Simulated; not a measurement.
GaH2Ph (C₆H₇Ga). Charge 0, multiplicity 1. Geometry PBE-D4/def2-SVP; atoms count from 1.

Cartesian coordinates in Å:
```
C 0.526 0.525 0.211
C -0.103 0.589 -1.056
C -1.059 -0.363 -1.440
C -1.406 -1.401 -0.559
C -0.795 -1.485 0.703
C 0.161 -0.529 1.082
Ga 1.865 1.858 0.741
H 2.239 3.015 -0.273
H 2.540 1.746 2.168
H 0.160 1.398 -1.758
H -1.538 -0.299 -2.430
H -2.156 -2.149 -0.858
H -1.067 -2.298 1.394
H 0.632 -0.607 2.076
```

Another isomer (singlet) lies 1.08 eV lower at PBE0-D4/def2-TZVP; other spin states weren't run for this one.

Q: Estimate the Mulliken populations from the PBE0/def2-TZVP orbitals of the program.

A: 
| atom | charge (e) |
| --- | --- |
| C1 | -0.10 |
| C2 | -0.11 |
| C3 | -0.15 |
| C4 | -0.08 |
| C5 | -0.15 |
| C6 | -0.11 |
| Ga7 | 0.24 |
| H8 | -0.08 |
| H9 | -0.08 |
| H10 | 0.13 |
| H11 | 0.12 |
| H12 | 0.12 |
| H13 | 0.12 |
| H14 | 0.13 |
Mulliken values depend strongly on the basis.

Q: And the Mayer bond orders between heavy atoms (over 0.3)?

A: C1–C2 1.36 (1.42 Å); C1–C6 1.36 (1.42 Å); C1–Ga7 0.97 (1.96 Å); C2–C3 1.42 (1.40 Å); C3–C4 1.42 (1.40 Å); C4–C5 1.42 (1.40 Å); C5–C6 1.42 (1.40 Å).
